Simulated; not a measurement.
Results of a calculation; reference values are marked as such.
Cm LXXI, 26 electrons, occupied as [Ar] 3d7.75 4d0.25 (fractional occupations, a model configuration).

Level of theory: Dirac Kohn-Sham, BLYP, spin-unpolarised, spherical densities, finite nucleus; open shells fill j = l - 1/2 first; Fermi nuclear charge, rms radius 5.8153 fm (a radial shooting solver on a logarithmic mesh with Libxc functionals).

Energy parts (eV):
part                       energy
total                  -718196.22
kinetic                 926515.10
electron-nucleus      -1730572.88
Hartree                  94721.07
exchange-correlation     -8859.52

Orbitals (lengths in bohr, moments of r in powers of bohr; <r^-3> diverges for s and p1/2):
orbital,occ.,eigenvalue (eV),<r^4>,<r>,<r^2>,<r^-3>
1s1/2,2,-133452.1,1.558e-07,0.01281,0.0002318,-
2s1/2,2,-29326.11,0.00002033,0.05272,0.003365,-
2p1/2,2,-28556.94,0.00001141,0.04238,0.002290,-
2p3/2,4,-23779.13,0.00002303,0.05305,0.003429,41700
3s1/2,2,-10823.79,0.0006454,0.1342,0.02073,-
3p1/2,2,-10490.59,0.0005332,0.1252,0.01839,-
3p3/2,4,-9298.848,0.0008556,0.1426,0.02361,11410
3d3/2,4,-8805.635,0.0005112,0.1220,0.01733,2055
3d5/2,3.75,-8562.184,0.0005833,0.1271,0.01867,1545
4s1/2,0,-5495.242,0.008281,0.2614,0.07723,-
4p1/2,0,-5348.786,0.007763,0.2549,0.07409,-
4p3/2,0,-4911.137,0.01096,0.2789,0.08845,4376
4d3/2,0.25,-4702.362,0.009144,0.2627,0.07931,806.3
4d5/2,0,-4610.371,0.009985,0.2692,0.08305,594.5
4f5/2,0,-4397.881,0.006078,0.2381,0.06352,175.7
4f7/2,0,-4365.496,0.006330,0.2411,0.06499,164.4
5d3/2,0,-2953.826,0.07171,0.4493,0.2292,392.5
5d5/2,0,-2909.692,0.07652,0.4572,0.2370,287.3

The highest occupied level is 4d3/2 at -4702.4 eV. The configuration is held as typed, so some empty levels lie below it. Summed over all electrons, <r^2> = 0.3573 bohr^2, which gives a Langevin (diamagnetic) susceptibility term of -0.283 x 10^-6 cm^3/mol. The electron density at the nucleus is 8.585e+06 e/bohr^3.

Time and hardware: the run behind this took 0.08 s (wall time) on one thread (processor not recorded).
